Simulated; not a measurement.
Reactions of `C=[N][SnH2][CH3]`.

Gas-phase electronic energies from the program, PBE0-D4/def2-TZVP geometries. CCSD(T)/CBS is the MP2 limit (def2-TZVPP, def2-QZVPP) plus CCSD(T) − MP2 in def2-TZVPP, frozen cores. This one scheme is used for every species. DFT in def2-TZVPP. Elements past krypton have def2 core potentials. For Sn outer-core shells are correlated without core-valence functions, which leaves a few kJ/mol of doubt a bond. Each species was taken in one conformer, which may not be the lowest.

```tsv
reaction	CCSD(T)/CBS(def2) (kcal/mol)
`C=[N][SnH2][CH3]` + `N=C=O` → `[CH3][SnH2][N]=C=O` + `C=N`	-14.7
`C=[N][SnH2][CH3]` + `C#CS` → `C#CSC` + `C=[N][SnH3]`	7.9
`C=[N][SnH2][CH3]` + `C=CCS[SiH3]` → `C=[CH][SnH2][CH3]` + `C=NCS[SiH3]`	8.7
`C=[N][SnH2][CH3]` + H–F → `[CH3][SnH2][F]` + `C=N`	?
`C=[N][SnH2][CH3]` + `O[SiH3]` → `[CH3][SnH2][SiH2]O` + `C=N`	?
`C=[N][SnH2][CH3]` → `N=C[CH2][SnH3]`	3.2
`C=[N][SnH2][CH3]` → `N/C=[CH]/[SnH3]`	5.2
`C=[N][SnH2][CH3]` + `CCO` → `CC[O][SnH2][CH3]` + `C=N`	?
`C=[N][SnH2][CH3]` + `[OH][AlH2]` → `[CH3][SnH2][O][AlH2]` + `C=N`	-10.1
`C=[N][SnH2][CH3]` + `OC1=N[SiH]1O` → `C=[N][SnH]([CH3])[OH]` + `O[SiH]1C=N1`	-9.9
```

Fill in the missing values. (Best estimate.)

Computed: `C=[N][SnH2][CH3]` + H–F → `[CH3][SnH2][F]` + `C=N`: -15.1 kcal/mol; `C=[N][SnH2][CH3]` + `O[SiH3]` → `[CH3][SnH2][SiH2]O` + `C=N`: -4.9 kcal/mol; `C=[N][SnH2][CH3]` + `CCO` → `CC[O][SnH2][CH3]` + `C=N`: -7.0 kcal/mol.

Largest T1 diagnostic: 0.018, for `N=C=O`.

Wall times of runs on species here (2 to 15 atoms): PBE0-D4/def2-TZVPP single point (23 runs), 0.15 to 16 s each on 2 to 4 threads, plus one NVIDIA H100 GPU for one of the runs; PBE0-D4/def2-TZVP vibrational analysis (16 runs), 1.2 s to 3.5 min each on 2 to 4 threads, plus one NVIDIA H100 GPU for one of the runs. They ran on various AMD EPYC, Arm Neoverse and Intel Xeon processors (where recorded). Some hosts and some GPUs were shared, and the program was a development build.
